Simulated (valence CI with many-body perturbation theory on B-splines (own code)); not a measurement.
**Rf⁸⁹⁺: calculated level list**

Calculated by valence CI with perturbative core correlation (CI+MBPT): five valence electrons over a frozen Dirac-Fock core [Ne], a basis of 11 s, 11 p, 10 d, 8 f, 5 g, 2 h functions for each j, with the one-electron correlation potential Σ1, the two-electron term Σ2, the three-electron term Σ3, Breit, model QED; selected CI, second order for the rest, scaled by the run's own slope (own B-spline code, finite nucleus).

The last digits are not significant, and no measured levels were compared; by estimate large intervals hold to a few tenths of a per cent, small ones and those within an open d or f shell to about a per cent. Among the levels kept, up to 3600 cm⁻¹ of a level comes from second order outside the variational space, and about a tenth of that is noise between levels of different J, which matters for small intervals.

Levels 136 to 176 of 176, with energies above the lowest level, (3s^2 3p1/2^2 3p3/2) J=3/2. "Leading %" is the weight of the configuration and term that name the level; weights of strongly mixed levels are sums over their largest components and can fall short. In the jj column 3d3/2^4 stands for four electrons in 3d with j = 3/2.

```csv
No.,Configuration,Term,J,E (Ry),Leading %,Leading jj,Second component,g
136,3s.3p2.3d2,4D,5/2,367.18,18,3s 3p1/2 3p3/2 3d3/2^2 (98 %),11 % 3s.3p2.3d2 6D,1.156
137,3p4.3d,2D,3/2,367.28,21,3s 3p1/2 3p3/2 3d3/2^2 (60 %),8 % 3s.3p2.3d2 4P,1.090
138,3s.3p2.3d2,4D,3/2,367.46,13,3s 3p1/2 3p3/2 3d3/2^2 (82 %),13 % 3s.3p2.3d2 6D,1.216
139,3s.3p3.3d,2G°,9/2,367.83,41,3s 3p1/2 3p3/2^2 3d5/2 (58 %),18 % 3s2.3p.3d2 4G°,1.129
140,3s.3p3.3d,2P°,3/2,367.86,45,3s 3p1/2 3p3/2^2 3d5/2 (80 %),16 % 3s.3p3.3d 4S°,1.333
141,3s.3p3.3d,4D°,7/2,368.04,18,3s 3p1/2 3p3/2^2 3d5/2 (72 %),12 % 3s.3p3.3d 2G°,1.213
142,3s.3p2.3d2,2D,5/2,368.16,26,3s 3p1/2 3p3/2 3d3/2^2 (96 %),10 % 3s.3p2.3d2 4D,1.286
143,3s.3p2.3d2,4P,1/2,368.34,20,3s 3p1/2 3p3/2 3d3/2^2 (80 %),19 % 3s.3p2.3d2 6D,1.803
144,3s.3p3.3d,4D°,5/2,368.37,25,3s 3p1/2 3p3/2^2 3d5/2 (72 %),11 % 3s.3p3.3d 2D°,1.178
145,3s.3p2.3d2,4D,7/2,368.55,10,3s 3p1/2 3p3/2 3d3/2^2 (70 %),10 % 3p4.3d 2F,1.148
146,3s.3p3.3d,2D°,5/2,369.54,39,3s 3p1/2 3p3/2^2 3d5/2 (92 %),22 % 3s.3p3.3d 4P°,1.193
147,3s.3p3.3d,4D°,7/2,369.86,36,3s 3p1/2 3p3/2^2 3d5/2 (90 %),20 % 3s.3p3.3d 2F°,1.201
148,3s2.3d3,2D,3/2,369.94,13,3s 3p1/2 3p3/2 3d3/2^2 (55 %),10 % 3s2.3d3 4F,0.959
149,3s.3p3.3d,2P°,3/2,370.04,22,3s 3p1/2 3p3/2^2 3d5/2 (75 %),13 % 3s.3p3.3d 2D°,1.092
150,3s.3p3.3d,2F°,7/2,370.06,40,3s 3p1/2 3p3/2^2 3d5/2 (88 %),20 % 3s.3p3.3d 4F°,1.197
151,3s.3p3.3d,2D°,5/2,370.40,30,3s 3p1/2 3p3/2^2 3d5/2 (82 %),23 % 3s.3p3.3d 2F°,1.079
152,3s.3p3.3d,2S°,1/2,370.72,19,3s 3p1/2 3p3/2^2 3d5/2 (65 %),19 % 3s.3p3.3d 4D°,1.214
153,3s.3p2.3d2,2P,1/2,370.73,37,3s 3p1/2 3p3/2 3d3/2^2 (99 %),21 % 3s.3p2.3d2 4D,1.140
154,3s.3p3.3d,2P°,3/2,371.61,22,3s 3p1/2 3p3/2^2 3d5/2 (82 %),20 % 3s.3p3.3d 2D°,1.124
155,3s.3p3.3d,2D°,3/2,372.12,22,3s 3p1/2 3p3/2^2 3d5/2 (76 %),11 % 3s.3p3.3d 2P°,1.195
156,3s.3p3.3d,4D°,5/2,372.15,13,3s 3p1/2 3p3/2^2 3d5/2 (72 %),12 % 3s.3p3.3d 2D°,1.134
157,3s.3p2.3d2,2F,5/2,372.29,29,3s 3p1/2 3p3/2 3d3/2^2 (88 %),18 % 3s.3p2.3d2 4G,0.965
158,3s2.3p.3d2,4G°,9/2,372.32,44,3s^2 3p3/2 3d3/2 3d5/2 (66 %),22 % 3s.3p3.3d 2G°,1.134
159,3s2.3p.3d2,2H°,11/2,372.40,73,3s^2 3p3/2 3d3/2 3d5/2 (96 %),24 % 3s2.3p.3d2 4G°,1.111
160,3s.3p2.3d2,2D,3/2,372.63,15,3s 3p1/2 3p3/2 3d3/2^2 (82 %),12 % 3s.3p2.3d2 4F,0.906
161,3s.3p2.3d2,2P,1/2,372.97,31,3s 3p1/2 3p3/2 3d3/2^2 (90 %),22 % 3s.3p2.3d2 4D,1.077
162,3s2.3p.3d2,4F°,7/2,373.30,26,3s^2 3p3/2 3d3/2 3d5/2 (60 %),18 % 3s.3p3.3d 2F°,1.195
163,3s2.3p.3d2,2G°,7/2,373.53,39,3s^2 3p3/2 3d3/2 3d5/2 (92 %),19 % 3s2.3p.3d2 4D°,1.081
164,3s2.3p.3d2,4D°,5/2,373.86,38,3s^2 3p3/2 3d3/2 3d5/2 (73 %),11 % 3s2.3p.3d2 2D°,1.181
165,3s2.3p.3d2,4P°,5/2,373.91,35,3s^2 3p3/2 3d3/2 3d5/2 (75 %),11 % 3s2.3p.3d2 2D°,1.262
166,3s2.3p.3d2,4D°,3/2,374.32,21,3s^2 3p3/2 3d3/2 3d5/2 (66 %),18 % 3s2.3p.3d2 2D°,1.084
167,3s.3p3.3d,2S°,1/2,375.04,21,3s^2 3p3/2 3d3/2 3d5/2 (57 %),20 % 3s2.3p.3d2 2S°,1.506
168,3s2.3p.3d2,2G°,7/2,375.75,31,3s^2 3p3/2 3d3/2 3d5/2 (76 %),15 % 3s2.3p.3d2 2F°,1.094
169,3s2.3p.3d2,2G°,9/2,375.97,58,3s^2 3p3/2 3d3/2 3d5/2 (84 %),16 % 3s2.3p.3d2 2H°,1.070
170,3s2.3p.3d2,4D°,5/2,376.46,30,3s^2 3p3/2 3d3/2 3d5/2 (69 %),19 % 3s2.3p.3d2 2D°,1.166
171,3s2.3p.3d2,2D°,3/2,376.69,47,3s^2 3p3/2 3d3/2 3d5/2 (86 %),10 % 3s2.3p.3d2 4P°,0.974
172,3s2.3p.3d2,4S°,3/2,377.35,22,3s^2 3p3/2 3d3/2 3d5/2 (61 %),14 % 3s.3p3.3d 2P°,1.311
173,3s2.3p.3d2,2P°,1/2,377.45,69,3s^2 3p3/2 3d3/2 3d5/2 (92 %),19 % 3s2.3p.3d2 4D°,0.623
174,3s2.3d3,2D,3/2,377.61,26,3s^2 3d3/2^3 (59 %),22 % 3s2.3d3 4F,0.811
175,3s2.3p.3d2,2F°,5/2,377.72,62,3s^2 3p3/2 3d3/2 3d5/2 (78 %),12 % 3s2.3p.3d2 2D°,0.914
176,3s2.3p2.4s,4P,1/2,381.39,45,3s^2 3p1/2^2 4s (100 %),33 % 3s2.3p2.4s 2S,1.984
```

Where two levels of one J and parity lie close, their mixing, g and order are uncertain.

Timing: a run of the calculation behind this took 2.4 min of wall time on one thread of Arm Neoverse V2. The host was shared, so the time is rough.
